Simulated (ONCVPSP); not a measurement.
**U (Z = 92): ONCV pseudisation with LDA (Perdew-Wang 92), non-relativistic reference atom.**

```
Element                 : uranium (U)
Generator               : ONCVPSP 4.0.1
Type                    : optimised norm-conserving Vanderbilt (ONCV)
Functional              : LDA (Perdew-Wang 92)
Relativity              : non-relativistic
Frozen core             : [Xe] 4f14 5d10
Valence charge          : 14
Reference configuration : 5f3 6s2 6p6 6d1 7s1.5 7p0.5
Partial waves           : 6s+7s: rc 2.65 bohr, ncon 5, nbas 8, qcut 3.5 1/bohr, 2 projectors; 6p+7p: rc 2.95 bohr, ncon 4, nbas 9, qcut 4.9 1/bohr, 2 projectors; 6d: rc 2.40 bohr, ncon 3, nbas 6, qcut 3.7 1/bohr, 2 projectors, debl 3.1 Ha; 5f: rc 1.75 bohr, ncon 4, nbas 9, qcut 11.7 1/bohr, 3 projectors, debl 0.9 Ha
Local potential         : polynomial inside 1.25 bohr (lpopt 4, dvloc0 4 Ha)
Core correction         : Teter function, fcfact 5, rcfact 1.05
```

All-electron outer shells of the reference configuration (LDA (PZ), non-relativistic, ld1.x):

```tsv
shell	level (eV)	outermost node (bohr)	outermost maximum (bohr)
5p	-191.45	0.43	0.74
5d	-105.68	0.43	0.80
6s	-36.55	0.88	1.53
6p	-22.85	0.93	1.70
5f	-10.44	0.43	1.00
6d	-4.30	1.06	2.29
7s	-3.84	2.01	3.97
7p	-1.72	2.30	5.03
```

**Question.** Does the generator finish with these settings?

**Answer.** Yes, a potential is produced and its reference levels are reproduced.

**Question.** Estimate the cutoffs (Ha) at which the residual kinetic energy of the hardest occupied pseudo-wave falls to 1 and 0.1 mHa per electron.

**Answer.** 45 Ha and 51 Ha.

**Question.** Does the potential have ghost states?

**Answer.** No bound ghost flagged; GHOST(+) flagged for s at 0.49 eV, p at 67.8 eV.

**Question.** Which valence shell sets the plane-wave cutoff?

**Answer.** 5f: 45 Ha for 1 mHa per electron, against 12 Ha for 6s.

**Question.** Tests: 5f3 6s2 6p6 6d1 7s2 7p0; 5f3 6s2 6p6 6d1 7s1 7p0; 5f3 6s2 6p6 6d1 7s0 7p0; 5f3 6s2 6p5 6d1 7s2 7p0. Which has the largest error in its energy relative to the reference configuration, and how large is it?

**Answer.** 5f3 6s2 6p5 6d1 7s2 7p0, with -17 meV (all-electron minus pseudo) on +25.75 eV.

Cost: the ONCVPSP run behind this needed 5.4 s on one thread (processor not recorded).
